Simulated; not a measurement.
Reaction (ligand exchange at the Si–N bond): `CN(C)N[Si](C)(C)C` + `C[NH][GeH3]` → `C[N]([GeH3])[Si](C)(C)C` + `CN(C)N`

Computed with an electronic-structure code on PBE0-D4/def2-TZVP structures; ΔE is electronic, products minus reactants. CCSD(T)/CBS adds triple-zeta CCSD(T) − MP2 to the extrapolated MP2 energy (def2 sets, frozen cores). This one scheme is used for every species. DFT in def2-TZVPP. For Ge outer-core shells are correlated without core-valence functions, which leaves a few kJ/mol of doubt a bond. Scalar relativity is left out up to krypton. One conformer a species, not always the lowest.

**Question.** Is it downhill or uphill in electronic energy at CCSD(T)/CBS, and by how much? (An estimate is asked.)

**Answer.** The calculation gave: Downhill: ΔE = -8.3 kJ/mol.

**Question.** What do these levels give: PBE-D4, r2SCAN-D4, PBE0-D4, ωB97X-V, ωB97M-V, r2SCAN, HF/def2-TZVPP, MP2/def2-TZVPP, CCSD/def2-TZVPP, HF/def2-QZVPP, HF/CBS(def2), CCSD/CBS(def2)? (Best estimate.)

**Answer.** The calculation gave: PBE-D4 -4.6, r2SCAN-D4 -4.5, PBE0-D4 -5.2, ωB97X-V -4.2, ωB97M-V -5.4, r2SCAN -4.0, HF/def2-TZVPP 2.3, MP2/def2-TZVPP -10.4, CCSD/def2-TZVPP -7.8, HF/def2-QZVPP 2.6, HF/CBS(def2) 2.7, CCSD/CBS(def2) -6.5 kJ/mol.

Largest T1 diagnostic among the species: 0.011.

The D4 term adds −5.9 kJ/mol with B3LYP and −2.9 kJ/mol with PBE0; it sums over pairs of atoms, weighted by their polarisabilities, and B3LYP, whose exchange is more repulsive, gets the larger term. In def2-TZVPP, CCSD(T) changes the Hartree–Fock value by −11.9 kJ/mol (the triples alone add −1.8 kJ/mol) and MP2 changes it by −12.7 kJ/mol.

B3LYP here is the variant with VWN-RPA as its local correlation; programs differ in this.

Wall-clock times of runs on species here (10 to 24 atoms): PBE-D4/def2-TZVPP single point (4 runs), 2.4 to 17 s each on 2 to 5 threads, plus one NVIDIA H100 GPU for 2 of the runs; PBE0-D4/def2-TZVP vibrational analysis, 2.8 min on 2 threads. The processor was AMD EPYC 7R13 (where recorded). Some hosts and some GPUs were shared, so the times are rough. The program was a development build.
